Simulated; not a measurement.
The gradient vanishes at this geometry of TiH3(CH3).

```xyz
8

Ti     0.1390     0.2408    -0.9220
C     -0.1548    -0.2681     1.0261
H     -1.2383    -0.3389     1.2205
H      0.3257    -1.2418     1.2205
H      0.2924     0.5065     1.6718
H     -0.5750    -0.9958    -1.8806
H      1.8384     0.3368    -1.1682
H     -0.6275     1.7606    -1.1681
```
Charge 0, spin multiplicity 1.

Task: Is this stationary point a minimum or a saddle point for PBE-D3(BJ)/def2-TZVP, restricted? Give the evidence from the Hessian.

Result: First-order saddle, 117i cm⁻¹. Vibrational wavenumbers (cm⁻¹): 117i, 302, 302, 436, 436, 462 (the lowest ones). The lowest imaginary mode moves mainly the methyl hydrogens H3, H4, H5 and, less, the hydrides H6, H7, H8. Stepping along it and relaxing lowers the energy by 0.66 kcal/mol: the bonds are kept, in a shape that is tetrahedral (that point against this one: another conformation, H–C–Ti–H torsions 0/120° against 60°), and the point group is then C3v (minimum). The finite-difference Hessian keeps the D3 coordination weights fixed.
